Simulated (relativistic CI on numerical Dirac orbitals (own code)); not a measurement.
## Slater and spin-orbit integrals, At⁶⁵⁺

These numbers are calculated, not measured: Dirac-Coulomb-Breit CI, orbitals from a KLI potential per configuration, model QED, unscaled Slater integrals (own radial code, finite nucleus).

Slater integrals F^k, G^k are unscaled and averaged over j, outside the closed core [Ne]; ζ comes from projecting the Hamiltonian with its Breit term on Σ l·s of the shell.

- 3s²3p⁶3d²: F^2(3d,3d) = 731230, F^4(3d,3d) = 473070, ζ(3d) = 468340 cm⁻¹; <r>(3d) = 0.1402, <r^2>(3d) = 0.02271 (bohr units).
- 3s²3p⁵3d³: ζ(3p) = 3.58e+06, F^2(3d,3d) = 730470, F^4(3d,3d) = 472560, F^2(3p,3d) = 627810, G^1(3p,3d) = 658850, G^3(3p,3d) = 442150, ζ(3d) = 465360 cm⁻¹; <r>(3p) = 0.1563, <r^2>(3p) = 0.02841, <r>(3d) = 0.1403, <r^2>(3d) = 0.02276 (bohr units).
- 3s3p⁶3d³: F^2(3d,3d) = 730210, F^4(3d,3d) = 472390, G^2(3s,3d) = 519520, ζ(3d) = 467110 cm⁻¹; <r>(3s) = 0.1569, <r^2>(3s) = 0.02822, <r>(3d) = 0.1404, <r^2>(3d) = 0.02277 (bohr units).

(1) Give the Racah parameters of the d shell in 3s²3p⁶3d².

Averages of the first 10 configurations, taken without configuration mixing, which lowers the lowest level and can move excited configurations by several eV; other configurations of the list can lie among them:

```csv
Configuration,Parity,States,Average energy above the lowest level (eV)
3s²3p⁶3d²,even,45,181.7
3s²3p⁵3d³,odd,720,834.0
3s3p⁶3d³,even,240,1557.9
3s²3p⁶3d4s,even,20,2983.9
3s²3p⁶3d4p,odd,60,3262.5
3s²3p⁶3d4d,even,100,3526.9
3s²3p⁵3d²4s,odd,540,3623.8
3s²3p⁶3d4f,odd,140,3693.0
3s²3p⁵3d²4p,even,1620,3902.8
3s²3p⁵3d²4d,odd,2700,4166.4
```

## Answers

(1) B = F²/49 − 5F⁴/441 = 9559 cm⁻¹ and C = 35F⁴/441 = 37545 cm⁻¹.

The calculation behind this took 0.79 s (wall time) on one thread of Intel Xeon 6975P-C (Granite Rapids). The host was shared with other jobs.
